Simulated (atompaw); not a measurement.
N (Z = 7): PAW (atompaw) pseudisation with PBE, scalar-relativistic reference atom.

atompaw 4.2.0.5 was run on this input:

```
N 7
GGA-PBE scalarrelativistic loggrid 1500 logderivrange -6 5 276
2 2 0 0 0 0
2 1 1
0 0 0
c
v
v
1
2.35 2.20 1.90 1.20
y
-2.75
n
y
-0.7
n
modrrkj vanderbiltortho besselshape
bessel
0.70
2.35
2.35
2.35
PWSCFOUT
UPFDX 0.0125d0 UPFXMIN -7.d0 UPFZMESH 7.d0
END
```

Command:

```bash
atompaw < N.input > N.log
```

The program printed (summary file):

```
[... start of the log left out ...]
   2  1      1.0000000E+00 -2.7570445E+00

 Total energy
   Total                    :     -105.78644864567404
   Valence                  :      -24.49308461112947

 PAW parameters:
       lmax =            1
         rc =    2.3521873130427129
        irc =         1029
   rc_shape =    2.2153799686410895
    rc_vloc =    1.9071534250265791
    rc_core =    1.2075552831176508
   Vloc: truncated form - Vps(r)=A.sin(qr)/r for r<rc
   Projector type: modified RKKJ projectors + Vanderbilt ortho.
   Bessel compensation charge shape zeroed at   2.2154E+00

 Number of basis functions     4
 No.   n  nodes  l      Energy         Cp coeff         Occ
  1    2    1    0   -0.3613185E+01  0.3539836E+01  0.2000000E+01
  2  999    2    0   -0.2750000E+01  0.3628061E+01  0.0000000E+00
  3    2    0    1   -0.2757044E+01  0.1299374E+01  0.1000000E+01
  4  999    1    1   -0.7000000E+00  0.3241147E+01  0.0000000E+00

 Eigenvalues of overlap operator (in the basis of projectors):
    1       -1.59285090E-02
    2        3.66514092E+00
    3        2.98920725E+01
    4        1.08295218E+03

The overlap operator has at least one negative eigenvalue!
It might be not positive definite...
Program is stopping.
This probably means that your projectors are too similar
or that your PAW basis is incomplete.
Advice: try to change your input parameters (f.i. : reference energies).
```

The run stopped because the overlap operator built from these waves and projectors is not positive definite.

The run took about 0.31 s on one core of a shared server CPU.
